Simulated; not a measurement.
Neutral protactinium inside a hard spherical wall (all orbitals vanish at R), configuration held at [Rn] 5f2 6d1 7s2 and not refilled when levels cross. All-electron calculation, scalar-relativistic Kohn-Sham, LDA (Slater exchange, Perdew-Wang correlation), spin-polarised, spherical densities, finite nucleus; open shells are filled with parallel spins first (spin-orbit coupling, left out, can overturn this in heavy ions); Fermi nuclear charge, rms radius 5.6995 fm. Program: a radial shooting solver on a logarithmic mesh with Libxc functionals. Eigenvalues in eV for spin up, with the zero of energy where the potential of the charges vanishes at infinity; a dash marks a level that is unbound or too diffuse for the functional's potential to be trusted. A positive occupied level is held by the wall or, in an anion where self-interaction has pushed it up, behind a barrier. The pressure on the wall is -dE/dV.

\begin{tabular}{lrrrrrrrrr}
R (bohr) & E (hartree) & kinetic (hartree) & e(6p) & e(7s) & e(5f) & e(6d) & e(7p, empty) & e(7d, empty) & pressure (GPa) \\ \hline
free & -27177.0245 & 31769.420 & -22.955 & -4.512 & -2.918 & -2.788 & -1.324 & - & 0 \\
10 & -27177.0219 & 31769.446 & -22.801 & -4.389 & -2.764 & -2.652 & -0.966 & 3.012 & 0.0621 \\
8 & -27177.0051 & 31769.564 & -22.276 & -3.903 & -2.232 & -2.173 & 0.036 & 5.915 & 0.701 \\
7 & -27176.9724 & 31769.752 & -21.625 & -3.184 & -1.561 & -1.542 & 1.363 & 8.972 & 2.46 \\
4 & -27175.7011 & 31775.295 & -13.521 & 13.560 & 7.582 & 9.039 & 26.853 & 49.366 & 251 \\
3 & -27171.3943 & 31792.330 & 1.555 & 54.034 & 23.424 & 31.160 & 79.004 & 116.33 & 2370 \\
2.5 & -27163.6820 & 31820.022 & 23.297 & 111.78 & 42.382 & 62.544 & 147.89 & 198.19 & 9200 \\
\end{tabular}

Cost: 7 timed runs behind this took 0.38 to 0.44 s of wall time each (median 0.4 s), on one thread (processor not recorded).
